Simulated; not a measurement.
Results of a calculation; reference values are marked as such.
Th73+, configuration [Ne] 3s2 3p5. Code: a radial shooting solver on a logarithmic mesh with Libxc functionals. Model: Dirac Kohn-Sham, PBE, spin-unpolarised, spherical densities, point nucleus; open shells are shared between the two j in proportion to 2j + 1.

Unscreened Slater integrals over Kohn-Sham orbitals (eV). Large and small components are both included.

\begin{tabular}{lr}
integral & value \\ \hline
F0(3p3/2,3p3/2) & 165.31 \\
F2(3p3/2,3p3/2) & 81.581 \\
F0(3p3/2,3p1/2) & 173.67 \\
G2(3p3/2,3p1/2) & 80.545 \\
F0(3p3/2,3s1/2) & 167.94 \\
G1(3p3/2,3s1/2) & 107.70 \\
F0(3p3/2,2p3/2) & 218.87 \\
F2(3p3/2,2p3/2) & 58.441 \\
G0(3p3/2,2p3/2) & 23.735 \\
G2(3p3/2,2p3/2) & 25.998 \\
F0(3p1/2,3p1/2) & 184.17 \\
F0(3p1/2,3s1/2) & 176.88 \\
G1(3p1/2,3s1/2) & 107.54 \\
F0(3p1/2,2p3/2) & 238.96 \\
G2(3p1/2,2p3/2) & 26.573 \\
F0(3s1/2,3s1/2) & 171.18 \\
F0(3s1/2,2p3/2) & 222.58 \\
G1(3s1/2,2p3/2) & 23.182 \\
F0(2p3/2,2p3/2) & 436.92 \\
F2(2p3/2,2p3/2) & 207.59 \\
\end{tabular}

Time and hardware: the run behind this needed 0.05 s of wall time on one thread (processor not recorded).
